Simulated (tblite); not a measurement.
Compound: C7H12F2O.
Atom-mapped SMILES: `[CH3:1][CH2:2][C@H:3]([F:4])[C:5]([CH3:6])([CH3:7])[C:8](=[O:9])[F:10]` (hydrogens: H11, H12, H13 on C1; H14, H15 on C2; H16 on C3; H17, H18, H19 on C6; H20, H21, H22 on C7)

Computed with GFN2-xTB (tblite), gas phase: L-BFGS steps from a force-field or distance-geometry start until the largest atomic force falls under 0.01 eV/Å.

The end geometry, which sets the zero of energy:
```
atom  x, y, z in Å
C1      2.8640   -0.6692    0.1341
C2      1.4185   -0.5573    0.6062
C3      0.5722    0.2021   -0.4116
F4      0.9773    1.5254   -0.4176
C5     -0.9496    0.1751   -0.1515
C6     -1.6599    1.0406   -1.2103
C7     -1.2963    0.6812    1.2529
C8     -1.4551   -1.2246   -0.3535
O9     -0.9250   -2.1635   -0.8346
F10    -2.7462   -1.3464    0.0683
H11     3.2789    0.3201   -0.0422
H12     3.4687   -1.1707    0.8847
H13     2.9177   -1.2390   -0.7905
H14     1.3878   -0.0257    1.5583
H15     0.9956   -1.5525    0.7418
H16     0.7722   -0.1766   -1.4225
H17    -1.4403    0.6802   -2.2135
H18    -2.7360    1.0205   -1.0570
H19    -1.3100    2.0663   -1.1257
H20    -2.3724    0.7921    1.3592
H21    -0.8279    1.6498    1.4078
H22    -0.9446   -0.0086    2.0162
```

Question: These geometries come from the run, each turned onto the end geometry. Order them by energy, lowest first.
A.
```
atom  x, y, z in Å
C1      2.8740   -0.6542    0.1686
C2      1.4053   -0.6010    0.5819
C3      0.5682    0.1720   -0.4331
F4      1.0043    1.4813   -0.4311
C5     -0.9598    0.1883   -0.1626
C6     -1.6628    1.0589   -1.2338
C7     -1.2909    0.7307    1.2308
C8     -1.4727   -1.2456   -0.3518
O9     -1.0713   -2.0364   -1.0531
F10    -2.5803   -1.5417    0.4028
H11     3.2839    0.3502    0.0804
H12     3.4467   -1.2038    0.9143
H13     2.9812   -1.1593   -0.7876
H14     1.3503   -0.1141    1.5541
H15     1.0259   -1.6165    0.6937
H16     0.7648   -0.2114   -1.4399
H17    -1.4398    0.7033   -2.2379
H18    -2.7442    1.0245   -1.1012
H19    -1.3372    2.0987   -1.1561
H20    -2.3676    0.8329    1.3583
H21    -0.8418    1.7099    1.3937
H22    -0.9465    0.0527    2.0087
```
B.
```
atom  x, y, z in Å
C1      2.8610   -0.6624    0.1599
C2      1.4018   -0.5814    0.5955
C3      0.5700    0.2047   -0.4154
F4      0.9836    1.5250   -0.3957
C5     -0.9520    0.1793   -0.1501
C6     -1.6663    1.0215   -1.2262
C7     -1.2824    0.7110    1.2458
C8     -1.4557   -1.2202   -0.3611
O9     -1.0159   -2.0809   -1.0396
F10    -2.6258   -1.4403    0.3029
H11     3.2717    0.3368    0.0370
H12     3.4476   -1.1887    0.9081
H13     2.9488   -1.1933   -0.7849
H14     1.3434   -0.0831    1.5646
H15     0.9840   -1.5851    0.6877
H16     0.7685   -0.1554   -1.4332
H17    -1.4470    0.6367   -2.2204
H18    -2.7424    1.0022   -1.0717
H19    -1.3182    2.0492   -1.1648
H20    -2.3532    0.8562    1.3581
H21    -0.7836    1.6664    1.3862
H22    -0.9483    0.0209    2.0163
```
C.
```
atom  x, y, z in Å
C1      2.8674   -0.6719    0.1426
C2      1.4143   -0.5660    0.5955
C3      0.5749    0.2131   -0.4142
F4      0.9825    1.5354   -0.3944
C5     -0.9472    0.1793   -0.1512
C6     -1.6692    1.0293   -1.2151
C7     -1.2970    0.6961    1.2479
C8     -1.4434   -1.2235   -0.3530
O9     -0.9389   -2.1322   -0.9135
F10    -2.6914   -1.3861    0.1699
H11     3.2863    0.3191   -0.0168
H12     3.4588   -1.1816    0.8995
H13     2.9335   -1.2342   -0.7866
H14     1.3675   -0.0530    1.5573
H15     0.9915   -1.5644    0.7084
H16     0.7765   -0.1453   -1.4322
H17    -1.4689    0.6469   -2.2138
H18    -2.7429    1.0179   -1.0428
H19    -1.3116    2.0540   -1.1556
H20    -2.3701    0.8445    1.3366
H21    -0.7981    1.6475    1.4133
H22    -0.9847   -0.0055    2.0171
```
D.
```
atom  x, y, z in Å
C1      2.8741   -0.6549    0.1682
C2      1.4080   -0.6022    0.5854
C3      0.5663    0.1717   -0.4302
F4      1.0040    1.4832   -0.4324
C5     -0.9651    0.1874   -0.1597
C6     -1.6639    1.0569   -1.2339
C7     -1.2934    0.7303    1.2346
C8     -1.4778   -1.2243   -0.3411
O9     -1.0601   -2.0571   -1.0705
F10    -2.5780   -1.5332    0.4049
H11     3.2831    0.3493    0.0806
H12     3.4465   -1.2023    0.9135
H13     2.9816   -1.1597   -0.7882
H14     1.3480   -0.1114    1.5552
H15     1.0235   -1.6163    0.6914
H16     0.7635   -0.2118   -1.4412
H17    -1.4382    0.7019   -2.2373
H18    -2.7429    1.0244   -1.1000
H19    -1.3364    2.0935   -1.1546
H20    -2.3678    0.8332    1.3557
H21    -0.8407    1.7075    1.3901
H22    -0.9447    0.0530    2.0084
```
E.
```
atom  x, y, z in Å
C1      2.8686   -0.6569    0.1676
C2      1.4028   -0.5968    0.5899
C3      0.5653    0.1804   -0.4232
F4      0.9957    1.4925   -0.4356
C5     -0.9571    0.1823   -0.1557
C6     -1.6632    1.0411   -1.2272
C7     -1.2980    0.7199    1.2354
C8     -1.4586   -1.2191   -0.3542
O9     -1.0556   -2.0614   -1.0794
F10    -2.5605   -1.4788    0.4021
H11     3.2763    0.3469    0.0770
H12     3.4508   -1.1987    0.9092
H13     2.9778   -1.1616   -0.7899
H14     1.3349   -0.1036    1.5600
H15     1.0044   -1.6083    0.6781
H16     0.7459   -0.2093   -1.4320
H17    -1.4280    0.6843   -2.2277
H18    -2.7431    1.0181   -1.0899
H19    -1.3227    2.0700   -1.1368
H20    -2.3741    0.8345    1.3501
H21    -0.8314    1.6926    1.3665
H22    -0.9407    0.0512    2.0145
```

Answer: C (0.002 eV), B (0.006 eV), E (0.013 eV), D (0.039 eV), A (0.177 eV).

In the order of the answer:

```json
{"step": "49", "E above end (eV)": "0.002", "largest force (eV/Å)": "0.03", "rms force component (eV/Å)": "0.010", "rms distance from end (Å)": "0.042", "rms bond change (Å)": "0.001", "bond most changed (Å)": "C1–C2 +0.001"}
{"step": "31", "E above end (eV)": "0.006", "largest force (eV/Å)": "0.03", "rms force component (eV/Å)": "0.009", "rms distance from end (Å)": "0.089", "rms bond change (Å)": "0.001", "bond most changed (Å)": "C5–C7 -0.003"}
{"step": "9", "E above end (eV)": "0.013", "largest force (eV/Å)": "0.11", "rms force component (eV/Å)": "0.027", "rms distance from end (Å)": "0.119", "rms bond change (Å)": "0.002", "bond most changed (Å)": "C5–C6 +0.003"}
{"step": "3", "E above end (eV)": "0.039", "largest force (eV/Å)": "0.36", "rms force component (eV/Å)": "0.076", "rms distance from end (Å)": "0.124", "rms bond change (Å)": "0.004", "bond most changed (Å)": "C3–C5 +0.011"}
{"step": "1", "E above end (eV)": "0.177", "largest force (eV/Å)": "5.29", "rms force component (eV/Å)": "0.913", "rms distance from end (Å)": "0.124", "rms bond change (Å)": "0.014", "bond most changed (Å)": "C8=O9 -0.050"}
```

What follows is the cost of the whole relaxation. Hardware: Arm Neoverse N1, one thread, shared host with 64 logical CPUs at a one-minute load of 54. Cost: 0.91 s.
